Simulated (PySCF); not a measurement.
# Relative stability

The two ends of one reaction step of CH8FNSi, closed shell (PBE0-D4/def2-TZVP).

A:

Si1  (-0.861, 0.822, 0.752)
N2  (0.579, -1.989, -0.446)
H3  (-1.897, -0.120, 0.261)
H4  (-1.522, 1.911, 1.520)
C5  (0.190, 1.494, -0.612)
H6  (0.787, -1.867, 0.538)
F7  (0.049, 0.025, 1.818)
H8  (-0.182, -2.654, -0.509)
H9  (1.389, -2.421, -0.875)
H10  (0.971, 2.152, -0.224)
H11  (0.650, 0.664, -1.151)
H12  (-0.425, 2.071, -1.309)
(Å)

B:

```csv
atom,x (Å),y (Å),z (Å)
Si1,-0.8751,-0.0829,-0.4190
N2,-0.0395,-1.3172,0.5195
H3,-1.5165,-0.6547,-1.6381
H4,-1.9442,0.4270,0.4756
C5,0.3545,1.2276,-0.8836
H6,0.8338,-0.4722,1.6621
F7,1.3369,0.0814,2.2646
H8,-0.6426,-1.9662,1.0093
H9,0.6537,-1.8548,0.0135
H10,0.8312,1.6289,0.0133
H11,1.1335,0.8227,-1.5348
H12,-0.1363,2.0439,-1.4189
```

PySCF 2.14 with density fitting (its default auxiliary sets; JK sets also for MP2 and CCSD(T)); basis: def2-TZVPP; cores frozen in the correlated methods. B3LYP uses VWN-RPA correlation.

Which structure is lower at CCSD(T), and by how much? (An estimate is asked for; the value comes from the calculation.)

The calculation gives: A, by 14.00 kcal/mol (electronic energy, against the other). By their contacts, A is a complex of CH₅FSi ([CH3][SiH2][F]) + NH₃ and B is a complex of CH₇NSi ([CH3][SiH2][NH2]) + HF.

All methods give the same order:

```tsv
method	E(B) − E(A) (kcal/mol)
SPW92	7.50
PBE-D4	11.05
r2SCAN-D4	13.53
PBE0-D4	11.78
B3LYP-D4	13.82
BHLYP-D4	15.27
wB97M-V	14.30
HF	19.62
MP2	13.20
CCSD	14.83
CCSD(T)	14.00
```

T1 diagnostic: at most 0.010.

Labels in which every atom is bracketed show which atoms are joined, not bond orders.

For scale, one of the runs: CCSD(T)/def2-TZVPP, 247 basis functions, launched by `OMP_NUM_THREADS=4 python run.py`. The run took 27 min on 4 CPU threads of an Intel Xeon (shared host), with 5.3 GiB of host memory at its peak.
